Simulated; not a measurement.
The radon ion Rn1.25+, 84.75 electrons, occupied as [Hg] 6p(up 2.5, down 2.25) (fractional occupations, a model configuration).

Calculated with a radial shooting solver on a logarithmic mesh with Libxc functionals: scalar-relativistic Kohn-Sham, SCAN, spin-polarised, spherical densities, finite nucleus; meta-GGA in the generalised Kohn-Sham scheme; Fermi nuclear charge, rms radius 5.6915 fm.

Energy parts (Ry):
part                        energy
total                  -47100.8296
kinetic                 53975.4445
electron-nucleus      -118065.1179
Hartree                 17830.2686
exchange-correlation     -841.4248

Orbitals (lengths in bohr, moments of r in powers of bohr):
orbital  occ.  eigenvalue (Ry)   <1/r>       <r^4>
1s up       1        -7252.613   109.2   2.786e-07
1s down     1        -7252.612   109.2   2.786e-07
2s up       1        -1323.849   25.73  0.00003933
2s down     1        -1323.849   25.73  0.00003933
2p up       3        -1122.749   22.18  0.00003378
2p down     3        -1122.748   22.18  0.00003378
3s up       1        -326.4167   9.529    0.001396
3s down     1        -326.4164   9.529    0.001396
3p up       3        -269.2709   8.511    0.001598
3p down     3        -269.2705   8.511    0.001598
3d up       5        -214.2984   7.945    0.001233
3d down     5        -214.2980   7.945    0.001233
4s up       1        -79.03813   4.122     0.02945
4s down     1        -79.03769   4.122     0.02945
4p up       3        -60.24823   3.683     0.03994
4p down     3        -60.24785   3.683     0.03993
4d up       5        -39.49493   3.319     0.05224
4d down     5        -39.49437   3.319     0.05224
4f up       7        -16.96475   2.950     0.07208
4f down     7        -16.96394   2.950     0.07207
5s up       1        -15.93722   1.783      0.6244
5s down     1        -15.93689   1.782      0.6246
5p up       3        -10.46550   1.541       1.056
5p down     3        -10.46579   1.541       1.056
5d up       5         -4.34179   1.224       2.795
5d down     5         -4.34040   1.224       2.779
6s up       1         -2.48823  0.7010       21.54
6s down     1         -2.46835  0.7024       21.45
6p up     2.5         -1.36719  0.5504       54.70
6p down  2.25         -1.34841  0.5493       55.40

The highest occupied level is 6p down at -18.346 eV. The spin density at the nucleus is -2.151 e/bohr^3 (1s -0.086, 2s 0.034, 3s 0.177, 4s 0.282, 5s 0.975, 6s -3.533).

Timing: the run behind this took 0.37 s on one thread (processor not recorded).
